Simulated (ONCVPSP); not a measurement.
Cutoff test, einsteinium (Es), ONCV

einsteinium (Es), optimised norm-conserving Vanderbilt (ONCV), made with ONCVPSP 4.0.1 (PBE, scalar-relativistic). Core [Xe] 4f14 5d10, reference 5f11 6s2 6p6 7s2. Waves: 6s+7s: rc 2.40 bohr, ncon 3, nbas 7, qcut 3.9 1/bohr, 2 projectors; 6p: rc 2.35 bohr, ncon 3, nbas 6, qcut 5.9 1/bohr, 2 projectors, debl 3.3 Ha; d scattering state at 0.31 Ha: rc 1.90 bohr, ncon 4, nbas 7, qcut 4.2 1/bohr, 2 projectors, debl 2.5 Ha; 5f: rc 1.10 bohr, ncon 3, nbas 7, qcut 11.7 1/bohr, 2 projectors, debl 3.5 Ha. Local part: polynomial inside 1.05 bohr (lpopt 5, dvloc0 6 Ha). Core correction: none.

In the d channel the program set the typed energies aside and used 0.050, 2.550 Ha.

Q: For each optimised wave give the share of its norm inside rc, the residual kinetic energy above qcut (Ha) and the cutoffs (Ha) for errors of 10, 1, 0.1 and 0.01 mHa per electron.

A:

```csv
wave,norm inside rc,residual KE,10 mHa,1 mHa,0.1 mHa,0.01 mHa
6s,0.988,6.3e-06,3.5,4.7,5.5,7.3
7s,0.115,8.3e-05,2.6,3.8,7.2,29.9
6p,0.894,8.6e-07,4.7,7.9,12.4,14.7
p projector 2,0.138,5.9e-06,5.5,11.6,14.8,17.1
d projector 1,0.247,2.8e-04,4.5,6.2,19.9,41.7
d projector 2,0.119,1.1e-03,6.3,10.4,57.6,68.0
5f,0.554,4.6e-04,55.5,65.1,164.2,307.2
f projector 2,0.059,3.7e-04,52.8,64.3,89.4,185.4
```

The occupied waves need 65 Ha and 164 Ha for 1 and 0.1 mHa. Note: ghosts flagged at negative energy: s at -110.4 eV; GHOST(+) flagged for p at 52.2 eV, d at 149.3 eV. A true bound ghost makes a file unfit for plane-wave use.

Time and hardware: the ONCVPSP run behind this took 6.3 s on one thread (processor not recorded).
